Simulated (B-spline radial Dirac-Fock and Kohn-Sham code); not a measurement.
**Diagram lines of Es²⁺**

System: the Es²⁺ ion, configuration 1s2 2s2 2p6 3s2 3p6 3d10 4s2 4p6 4d10 4f14 5s2 5p6 5d10 5f11 6s2 6p6.

Input file task.json (cfg lists n, l and occupation; rrms is the nuclear radius in fm):

```json
{"items": [{
  "Z": 99,
  "q": 2,
  "cfg": [[1, 0, 2], [2, 0, 2], [2, 1, 6], [3, 0, 2], [3, 1, 6], [3, 2, 10], [4, 0, 2], [4, 1, 6], [4, 2, 10], [4, 3, 14], [5, 0, 2], [5, 1, 6], [5, 2, 10], [5, 3, 11], [6, 0, 2], [6, 1, 6]],
  "A": 252,
  "rrms": 5.8505,
  "do": ["binding"]
}]}
```

Launch: `python xray_run.py task.json out`

The computed values come from a radial atomic solver: Dirac-Fock ΔSCF + Breit + QED. A line energy is the difference of two single-hole energies; the list is a selection of electric-dipole transitions between resolved j subshells. Electron correlation is not included.

```
        line  energy (keV)  wavelength (Å)
        K-P3       138.372        0.089602
        K-P2       138.357        0.089612
        K-O3       138.124        0.089763
        K-O2       138.035        0.089821
 Kβ2' (K-N3)       137.053        0.090465
Kβ2'' (K-N2)       136.699        0.090698
  Kβ1 (K-M3)       133.123        0.093135
  Kβ3 (K-M2)       131.826        0.094051
  Kα1 (K-L3)       118.010         0.10506
  Kα2 (K-L2)       112.528         0.11018
       L1-P3        26.771         0.46312
       L1-P2        26.757         0.46337
 Lγ4 (L1-O3)        26.524         0.46745
       L1-O2        26.435         0.46902
       L2-P1        25.803         0.48050
 Lγ6 (L2-O4)        25.717         0.48211
 Lγ3 (L1-N3)        25.452         0.48712
       L2-O1        25.426         0.48764
 Lγ2 (L1-N2)        25.099         0.49399
 Lγ1 (L2-N4)        24.831         0.49931
 Lγ5 (L2-N1)        23.976         0.51712
 Lβ3 (L1-M3)        21.523         0.57606
 Lβ1 (L2-M4)        21.245         0.58358
       L3-P1        20.321         0.61012
 Lβ5 (L3-O5)        20.249         0.61230
       L3-O4        20.235         0.61271
 Lβ4 (L1-M2)        20.226         0.61301
 Lβ7 (L3-O1)        19.944         0.62166
 Lβ2 (L3-N5)        19.413         0.63867
Lβ15 (L3-N4)        19.350         0.64076
```
